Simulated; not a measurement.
WCp(SnMe3)(CO)3 (C₁₁H₁₄O₃SnW) was relaxed with PBE-D4 (def2-SVP) in these states: charge +1 doublet, neutral singlet, neutral triplet. The geometries follow in no particular order.

In the def2 sets Sn, W take a core potential; there is no spin–orbit coupling.

A:

Cartesian coordinates in Å:
```
W 0.717 0.470 1.109
C -1.632 0.979 1.170
C -0.903 2.216 1.171
C -0.126 2.271 2.372
C -0.372 1.059 3.114
C -1.302 0.266 2.370
H -2.354 0.658 0.410
H -0.948 2.987 0.393
H 0.520 3.100 2.684
H 0.055 0.803 4.091
H -1.700 -0.711 2.666
Sn -0.094 -0.769 -1.380
C 1.539 -1.729 -2.440
C -1.627 -2.260 -0.927
C -0.953 0.797 -2.641
H 1.166 -2.178 -3.381
H 1.975 -2.522 -1.805
H 2.317 -0.979 -2.677
H -1.210 -3.015 -0.233
H -2.514 -1.788 -0.463
H -1.938 -2.763 -1.865
H -1.831 1.260 -2.151
H -0.189 1.575 -2.829
H -1.271 0.358 -3.608
C 1.143 -1.470 1.098
O 1.347 -2.625 1.164
C 2.534 0.522 1.911
O 3.587 0.575 2.413
C 1.742 1.201 -0.426
O 2.321 1.714 -1.310
```

B:

```xyz
30

W    -0.4062    0.0090   -1.3596
C     1.2993    1.5287   -0.6694
C     0.1844    2.2821   -1.1734
C     0.0083    1.9600   -2.5595
C     1.0182    0.9932   -2.9177
C     1.8073    0.7309   -1.7511
H     1.7420    1.6188    0.3295
H    -0.4132    3.0020   -0.5985
H    -0.7359    2.3994   -3.2361
H     1.1785    0.5645   -3.9153
H     2.6693    0.0526   -1.6964
Sn   -0.0887   -0.5990    1.5506
C    -1.5084   -2.2055    1.9512
C     1.9580   -1.2434    1.8793
C    -0.5896    1.2082    2.6444
H    -1.4070   -2.4448    3.0284
H    -1.2605   -3.0976    1.3483
H    -2.5400   -1.8697    1.7414
H     2.1916   -2.1276    1.2576
H     2.6713   -0.4275    1.6558
H     2.0584   -1.5197    2.9476
H     0.1157    2.0256    2.4014
H    -1.6247    1.5246    2.4179
H    -0.5121    0.9830    3.7265
C     0.3346   -1.8729   -1.1304
O     0.8053   -2.9280   -1.0289
C    -1.5512   -0.7118   -2.8621
O    -2.1705   -1.0699   -3.7700
C    -2.1296    0.4601   -0.3774
O    -3.1048    0.7747    0.1658
```

C:

```xyz
30

W    -0.983   -0.606   -0.770
C    -1.547    1.667    0.132
C    -2.497    0.744    0.682
C    -3.228    0.164   -0.397
C    -2.764    0.772   -1.621
C    -1.766    1.733   -1.280
H    -0.854    2.294    0.706
H    -2.589    0.476    1.741
H    -4.028   -0.581   -0.309
H    -3.153    0.575   -2.627
H    -1.193    2.342   -1.988
Sn    1.436   -0.052    0.611
C     2.721   -1.787    0.268
C     2.450    1.737   -0.127
C     1.124    0.193    2.759
H     3.685   -1.629    0.789
H     2.901   -1.908   -0.817
H     2.228   -2.694    0.666
H     2.617    1.649   -1.217
H     1.841    2.640    0.075
H     3.427    1.846    0.384
H     0.492    1.080    2.961
H     0.627   -0.706    3.169
H     2.101    0.331    3.264
C     0.350   -0.156   -2.236
O     1.254   -0.107   -2.988
C    -1.301   -2.261   -1.833
O    -1.537   -3.212   -2.469
C    -1.016   -1.862    0.828
O    -0.799   -2.683    1.643
```

Question: Judge from the bond lengths which geometry belongs to which state (an estimate).

Answer: A is the neutral singlet (W1–C6 2.389 Å, W1–Sn12 2.896 Å, W1–C3 2.383 Å); B is the charge +1 doublet (W1–C6 2.361 Å, W1–Sn12 2.990 Å, W1–C3 2.356 Å); C is the neutral triplet (W1–C6 2.519 Å, W1–Sn12 2.840 Å, W1–C3 2.494 Å).

Run times: 3 timed runs behind this (PBE-D4/def2-SVP relaxation; inputs of 30 atoms) took 21 to 81 s of wall time each, on one NVIDIA H100 GPU, with 2 threads of AMD EPYC 7R13. Launch command: `dft run in.yaml --threads 2 --pin off --events-out ev --progress --plain --max-ram 31744MiB --backend cuda --devices 0, --max-vram 18GiB`. The hosts and some GPUs were shared, and the program was a development build.
